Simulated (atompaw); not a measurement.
# Pseudopotential generation for Co (Z = 27): PAW (atompaw), PBE, scalar-relativistic.

```json
{"Element": "cobalt (Co)", "Generator": "atompaw 4.2.0.5", "Type": "PAW", "Functional": "PBE", "Relativity": "scalar-relativistic", "Frozen core": "[Ne]", "Valence charge": "17", "Reference configuration": "3s2 3p6 3d7 4s2 4p0", "Partial waves": "3s (bound): rc 0.90 bohr; 4s (bound): rc 1.40 bohr; 3p (bound): rc 1.25 bohr; 4p (bound, empty): rc 1.40 bohr; 3d (bound): rc 1.00 bohr; 3d channel at -0.1 Ry: rc 1.40 bohr", "Local potential": "ultrasoft scheme with l = 3 at 0 Ry, radius 1.15 bohr", "Core correction": "smooth core density matched at 1.20 bohr", "Augmentation charge": "sinc compensation charge, radius 1.15 bohr; PAW radius 1.40 bohr; waves and projectors: custom polynom2 7 10 vanderbiltortho"}
```

(1) Is a potential produced?

Results:

(1) No. atompaw 4.2.0.5 stopped with "atompaw: The overlap operator has at least one negative eigenvalue!": the overlap operator built from these waves and projectors is not positive definite.

The atompaw run behind this lasted 6.8 s of wall time on one thread (processor not recorded).
